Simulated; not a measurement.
## A barrier at the coupled-cluster level

Start structure (SiNH$_{8}$OF, singlet), relaxed at PBE0-D4/def2-TZVP:

```tsv
atom	x (Å)	y (Å)	z (Å)
Si1	-0.7526	-0.1024	0.4167
H2	0.5234	0.6441	0.7253
H3	-1.0034	0.0205	-1.0368
H4	-0.5782	-1.4864	0.9011
N5	-2.1126	0.5668	1.2237
H6	2.0679	-0.6914	-1.3202
O7	1.4827	-1.4067	-1.0457
H8	1.6173	1.1230	-0.2670
F9	2.3092	1.2845	-0.8788
H10	-2.2348	0.4344	2.2144
H11	-2.5098	1.4420	0.9240
H12	1.1907	-1.8282	-1.8566
```

The step: SiNH₅ ([NH2][SiH3]) + H₂O + HF → SiNH₅O ([NH2][SiH2][OH]) + HF + H₂; bonds formed: Si1–O7, H2–H8, H6–F9; bonds broken: Si1–H2, H6–O7, H8–F9. Program: an electronic-structure code. Basis: def2-TZVPP and def2-QZVPP. Cores are frozen in the correlated methods. Extrapolation: Hartree–Fock as exp(−7.88 √X), correlation as X^−2.97. Energies below are by CCSD(T) at an estimated basis limit (MP2 extrapolated from triple and quadruple zeta, plus CCSD(T) − MP2 in triple zeta).

Question: What are the electronic barrier and the energy of the step, from the start structure to the end structure? (Judge from chemistry; the value comes from the calculation.)

Answer: Computed: Barrier 96.0 kJ/mol; step energy -98.6 kJ/mol (downhill); reverse barrier, their difference, 194.7 kJ/mol. Barrier and step energy count from the start structure, the reverse barrier from the end structure.

The saddle point: One imaginary mode of 748i cm⁻¹.
```csv
pair,start (Å),saddle (Å),end (Å)
Si1–O7,2.97,1.84,1.68
H2–H8,1.55,1.03,0.75
H6–F9,2.04,1.36,0.95
Si1–H2,1.51,1.73,4.09
H6–O7,0.96,1.05,1.65
H8–F9,0.94,1.12,2.48
```

Zero-point energy (harmonic, PBE0-D4): ZPE is 227.7 kJ/mol at the start and 227.1 kJ/mol at the saddle, so the barrier goes from 96.0 to 95.4 kJ/mol.

The T1 diagnostic stays at or below 0.012.

Labels in which every atom is bracketed show which atoms are joined, not bond orders.

For scale, one of the runs: CCSD(T)/def2-TZVPP, 247 basis functions, launched by `dft run in.yaml --threads 4 --pin off --events-out ev --progress --plain --max-ram 9574MiB`. Time: 2.2 min of wall clock on 4 CPU threads of an Arm Neoverse V1; the host was shared. Peak host memory: 5.3 GiB.
